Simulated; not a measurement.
A rate constant, worked out

An elementary step of CH$_{6}$O$_{3}$Si, singlet (CH₆O₃Si ([CH3][Si]([OH])([OH])[OH]) → SiH₂O₃ ([O][Si]([OH])[OH]) + CH₄; Si–C, O–H broken or loosened, C–H formed or tightened). The start structure is the reactant molecule, and the electronic barrier above it is 2.848 eV by CCSD(T) at an estimated basis limit (MP2 extrapolated from triple and quadruple zeta, plus CCSD(T) − MP2 in triple zeta). Program: an electronic-structure code. Basis: def2-TZVPP and def2-QZVPP. Cores are frozen in the correlated methods. Extrapolation: Hartree–Fock as exp(−7.88 √X), correlation as X^−2.97. Harmonic wavenumbers at PBE0-D4/def2-TZVP, in cm⁻¹:

Start: 112, 147, 214, 220, 261, 276, 326, 361, 374, 688, 762, 776, 809, 818, 832, 907, 958, 984, 1288, 1448, 1451, 3056, 3139, 3146, 3920, 3931, 3934.

Saddle: 1238i, 92, 179, 270, 301, 312, 337, 386, 462, 473, 629, 795, 811, 852, 868, 975, 1188, 1222, 1265, 1439, 1454, 1939, 3056, 3126, 3191, 3906, 3913.

Task: Work out the transition-state-theory rate constant at 500 K from these numbers alone (harmonic vibrations; rotation, path degeneracy and anharmonicity left out), and the Wigner tunnelling factor. Use 1 cm⁻¹ = 1.2398 × 10⁻⁴ eV and k_B = 8.617 × 10⁻⁵ eV/K.

Result: Zero-point energies, half the sums: start 35138/2 cm⁻¹ = 2.1783 eV; saddle, real modes only, 33441/2 cm⁻¹ = 2.0731 eV.
Barrier with zero-point energy: 2.848 + 2.0731 − 2.1783 = 2.7428 eV.
k_BT = 0.04309 eV, so the barrier is 63.66 k_BT.
Vibrational partition functions from the zero-point level, ln q = −Σ ln(1 − exp(−hν/k_BT)): start 7.415, saddle 6.285.
k = (k_BT/h) exp(ln q‡ − ln q) exp(−E0/k_BT), with log₁₀(k_BT/h in s⁻¹) = 13.02: log₁₀ k = 13.02 + (-1.130 − 63.66)/2.3026 = -15.12, so k ≈ 8 × 10^(-16) s⁻¹.
Wigner factor: 1 + (hν‡/k_BT)²/24 = 1 + (3.56)²/24 = 1.53. A change of 1 kcal/mol (0.043 eV) in the barrier would change k by a factor of 2.7 at this temperature.

No T1 diagnostic of these runs exceeds 0.015.

Labels in which every atom is bracketed show which atoms are joined, not bond orders.

For scale, one of the runs: CCSD(T)/def2-TZVPP, 250 basis functions, launched by `dft run in.yaml --threads 8 --pin off --events-out ev --progress --plain --max-ram 19148MiB`. Time: 26 s of wall clock on 8 CPU threads of an Intel Xeon 6975P-C; the host was shared. Peak host memory: 6.2 GiB.
